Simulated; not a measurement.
One change: `CB(C)[SiH2]F` becomes `CB(C)O[SiH3]`.

PBE0-D4/def2-TZVP geometries, multiplicity 1. Each molecule was computed in one conformer, which needn't be the lowest.

```
                                                                                  property  `CB(C)[SiH2]F`
ideal-gas entropy at 298 K and 1 bar (rigid rotor, harmonic PBE0-D4/def2-TZVP) / J/(mol·K)             371
                                            zero-point energy (PBE0-D4/def2-TZVP) / kJ/mol           252.5
                                                         LUMO energy (PBE/def2-TZVPP) / eV           -2.45
                                                       HOMO energy (B3LYP/def2-TZVPP) / eV           -7.49
                                                       LUMO energy (B3LYP/def2-TZVPP) / eV           -1.68
                                            size of the dipole moment (PBE/def2-TZVPP) / D            2.16
```

(1) What does the change do to each property? (An estimate is asked.)

Results:

(1) Computed: 
| property | `CB(C)O[SiH3]` | shift |
| --- | --- | --- |
| ideal-gas entropy at 298 K and 1 bar (rigid rotor, harmonic PBE0-D4/def2-TZVP) / J/(mol·K) | 381 | 10 |
| zero-point energy (PBE0-D4/def2-TZVP) / kJ/mol | 281.2 | 28.7 |
| LUMO energy (PBE/def2-TZVPP) / eV | -0.76 | 1.69 |
| HOMO energy (B3LYP/def2-TZVPP) / eV | -7.89 | -0.40 |
| LUMO energy (B3LYP/def2-TZVPP) / eV | 0.01 | 1.69 |
| size of the dipole moment (PBE/def2-TZVPP) / D | 0.62 | -1.54 |

With PBE0 the HOMO falls by 0.44 eV and the LUMO rises by 1.75 eV, so the gap widens by about 2.19 eV. PBE moves the HOMO by -0.26 eV and ωB97M-V by -0.61 eV. The zero-point energy changes by 28.7 kJ/mol with +3 modes. Dipoles are sizes alone; their direction can turn. Modes under 60 cm⁻¹, often nearly free rotors, make the harmonic entropy too high.

B3LYP here is the variant with VWN-RPA as its local correlation; programs differ in this.

Wall-clock times of runs on species here (13 to 14 atoms): PBE0-D4/def2-TZVPP single point (2 runs), 2.5 to 6 s each; B97M-V/def2-TZVPP single point (2 runs), 6 to 18 s each; wB97M-V/def2-TZVPP single point (2 runs), 8.5 to 23 s each; PBE0-D4/def2-TZVP relaxation (2 runs), 30 s to 5 min each; PBE0-D4/def2-TZVP vibrational analysis (2 runs), 2.1 to 5.7 min each. They ran on 4 threads of Intel Xeon Platinum 8488C (where recorded). Some hosts were shared with other jobs. The program was a development build.
